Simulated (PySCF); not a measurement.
## Removal energies of Pa⁸¹⁺ from EOM-IP-GCCSD

Reference: closed-shell Pa⁸¹⁺, [Ne]; one electron is removed. Calculated with PySCF 2.14, two-component X2C-1e with screened spin-orbit coupling, an even-tempered Gaussian basis (16 s from 19 bohr⁻², ratio 2.6; 14 p from 24 bohr⁻², ratio 2.6; 6 d from 25 bohr⁻², ratio 2.8; 3 f from 510 bohr⁻², ratio 2.8); frozen 1s2; the 50 highest virtual spinors dropped; of the others 52 kept and the rest restored at second order. No Breit or QED terms. Binding energies in eV.

```csv
level,Koopmans,second order,EOM-CCSD
2s1/2,29103.7,29099.7,29099.7
2p1/2,28433.1,28429.4,28429.5
2p3/2,24692.4,24690.7,24690.7
```

For comparison, the ionisation energy of Pa⁸¹⁺ is 24660 ± 160 eV (theoretical estimate listed by NIST; NIST Atomic Spectra Database, ionization energies).
